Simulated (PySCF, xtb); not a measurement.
C4H6BFO, SMILES C1(/B(CO1)C)=C\F.

Harmonic wavenumbers (cm⁻¹) from GFN2-xTB (xtb 6.7.1) at its own minimum, in rising order: 19, 117, 139, 144, 239, 338, 496, 509, 565, 658, 739, 797, 833, 853, 1000, 1016, 1085, 1111, 1149, 1194, 1258, 1307, 1377, 1434, 1467, 1472, 1678, 2941, 2963, 3006, 3022, 3047, 3092.

What does PBE-D3(BJ)/def2-SVP (PySCF) give at its own minimum? (Estimate from the structure and the level; the computed values follow.)

20, 120, 134, 163, 250, 344, 482, 521, 562, 659, 739, 759, 808, 866, 934, 963, 1111, 1127, 1143, 1185, 1236, 1298, 1343, 1376, 1378, 1391, 1676, 2959, 2968, 3023, 3029, 3075, 3137. Paired by order, the mean absolute difference is 23 cm⁻¹ and the zero-point energies are 58.7 and 58.3 kcal/mol.
